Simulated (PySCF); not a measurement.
HOMO–LUMO gap of the Kohn–Sham levels of molecules with a metal or metalloid centre, at PBE and at B3LYP.

Values in eV, from PySCF. Where two bases are given, the first is that of PBE. B3LYP is a level with its own limits.

| system | basis | PBE | B3LYP | PBE − B3LYP |
|---|---|---|---|---|
| Al(Br)2(OH) singlet | def2-TZVP | 5.07 | 6.68 | -1.61 |
| [CH3][Ge]([CH3])([CH3])[SiH2]F singlet | def2-SVP | 5.49 | 7.16 | -1.67 |
| Ga(F)(SiH3)2 singlet | def2-TZVP | 3.40 | 4.76 | -1.36 |
| In(OH)3(NH3) singlet | def2-TZVP | 4.18 | 6.13 | -1.95 |
| Si(Cl)(OH) singlet | def2-TZVP | 3.40 | 4.97 | -1.57 |
| Sn(H)2(Et)(OEt) singlet | def2-SVP | 4.86 | 6.73 | -1.87 |
| Al(Cl)(Br)(Et) singlet | def2-TZVP | 5.17 | 6.77 | -1.60 |
| Be(OMe)(OSiH3) singlet | def2-TZVP | 5.60 | 7.35 | -1.74 |
| B(H)(OH)(OSiH3) singlet | def2-TZVP | 6.86 | 8.79 | -1.93 |
| Al(F)(OH)(SH) singlet | def2-TZVP | 5.05 | 6.56 | -1.51 |
| Sn(H)2(OH)(NH2) singlet | def2-TZVP | 4.89 | 6.64 | -1.75 |
| Si(H)2(Br)(NH2) singlet | def2-TZVP | 5.92 | 7.59 | -1.68 |
| Si(OAc)(OH)2(OMe) singlet | def2-SVP | 5.44 | 7.76 | -2.31 |
| Al(H)(Me)(OH) singlet | def2-TZVP | 5.37 | 7.01 | -1.64 |
| Sn(H)2(F)2 singlet | def2-TZVP | 6.09 | 8.07 | -1.98 |
| C[Si](C)(C)[S][Al]([OH])[OH] singlet | def2-SVP | 4.71 | 6.23 | -1.52 |
| Se(Me)(OSiH3) singlet | def2-TZVP | 2.90 | 4.65 | -1.75 |
| Mg(H)(NH2) singlet | def2-TZVP | 3.74 | 5.26 | -1.53 |
| F[SiH2]c1ccc([SiH](F)F)cc1 singlet | def2-SVP | 4.65 | 6.10 | -1.45 |
| Ga(Cl)2(GeH3) singlet | def2-TZVP | 4.52 | 5.95 | -1.43 |
| Ga(NHMe)3 singlet | def2-SVP | 4.02 | 5.74 | -1.72 |
| Si(F)3(nBu) singlet | def2-SVP | 8.11 | 9.86 | -1.75 |
| [OH][Al]([OH])[Si](Cl)(Cl)Cl singlet | def2-TZVP | 4.98 | 6.56 | -1.58 |
| Ga(Me)2(OH)(NH3) singlet | def2-TZVP | 4.57 | 6.13 | -1.56 |

The mean difference from B3LYP is -1.69 eV (median -1.65) and the mean absolute one 1.69 eV (median 1.65); PBE lies above in 0 and below in 24 of 24 cases. It is closest for Ga(F)(SiH3)2 singlet (-1.36), Ga(Cl)2(GeH3) singlet (-1.43), F[SiH2]c1ccc([SiH](F)F)cc1 singlet (-1.45) and furthest off for Si(OAc)(OH)2(OMe) singlet (-2.31), Sn(H)2(F)2 singlet (-1.98), In(OH)3(NH3) singlet (-1.95).
